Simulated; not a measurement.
Reaction (ligand exchange at a B–S bond): `SB(Cl)Cl` + `N=C=O` → `O=C=NB(Cl)Cl` + H₂S

Program: an electronic-structure code. Geometries: PBE0-D4/def2-TZVP. ΔE: electronic, gas phase. CCSD(T)/CBS is the MP2 limit (def2-TZVPP, def2-QZVPP) plus CCSD(T) − MP2 in def2-TZVPP, frozen cores. This one scheme is used for every species. DFT in def2-TZVPP. B3LYP here is the variant with VWN-RPA as its local correlation; programs differ in this. HSE06 is defined as in plane-wave codes. Each species was taken in one conformer, which may not be the lowest.

`SB(Cl)Cl`:

Cartesian coordinates in Å:
```
S 1.250 0.579 0.324
B -0.355 0.090 -0.290
Cl -1.087 1.088 -1.522
Cl -1.197 -1.326 0.290
H 1.388 -0.430 1.199
```

`N=C=O`:

```xyz
4

N    -0.282   -0.242   -0.669
C     0.046   -0.083    0.482
O     0.294   -0.051    1.616
H    -0.058    0.376   -1.429
```

`O=C=NB(Cl)Cl`:

Cartesian coordinates in Å:
```
O 1.104 1.988 1.410
C 0.681 1.025 0.928
N 0.275 -0.022 0.500
B -0.404 -0.706 -0.522
Cl -1.041 0.146 -1.912
Cl -0.615 -2.432 -0.405
```

H₂S:

```xyz
3

S     0.541   -0.262    0.152
H     0.171    0.641   -0.769
H    -0.712   -0.379    0.617
```

| level | ΔE (kcal/mol) | difference from CCSD(T)/CBS |
| --- | --- | --- |
| r2SCANh-D4 | -6.2 | -0.1 |
| HSE06-D4 | -5.9 | 0.2 |
| ωB97X-V | -6.6 | -0.5 |
| revPBE | -5.0 | 1.1 |
| BLYP | -7.3 | -1.2 |
| B3LYP | -7.8 | -1.7 |
| BHLYP | -8.9 | -2.8 |
| CCSD/def2-TZVPP | -7.5 | -1.4 |
| MP2/CBS(def2) | -5.7 | 0.4 |
| CCSD/CBS(def2) | -6.8 | -0.7 |
| CCSD(T)/CBS | -6.1 | 0 |

Largest T1 diagnostic among the species: 0.018.

From BLYP to BHLYP (50 % exact exchange), in def2-TZVPP and without D4, ΔE moves by −1.6 kcal/mol. Leaving LDA and LC-ωPBE aside and taking each functional with its dispersion term where it has one, the values, not all of them listed here, spread over 3.5 kcal/mol, from BHLYP-D4 to revPBE-D4. At CCSD(T), def2-SVP lies −2.5 kcal/mol from the extrapolated value and def2-TZVPP −0.7 kcal/mol.

CCSD(T)/CBS has its own doubt, a few kJ/mol and more with outer-core shells, so smaller differences from it don't rank the levels.

Wall-clock times of runs on species here (3 to 6 atoms): CCSD(T)/def2-SVP single point (4 runs), 0.15 to 2.4 s each; PBE-D4/def2-TZVPP single point (4 runs), 0.2 to 1.6 s each; BHLYP-D4/def2-TZVPP single point (4 runs), 1.2 to 75 s each; wB97X-V/def2-TZVPP single point (4 runs), 0.45 to 4.9 s each; PBE0-D4/def2-TZVP relaxation (4 runs), 0.6 to 45 s each; PBE0-D4/def2-TZVP vibrational analysis (4 runs), 2.9 to 69 s each. They ran on 2 to 4 threads of Arm Neoverse V1 or Arm Neoverse V2 (where recorded). Some hosts were shared with other jobs. The program was a development build.
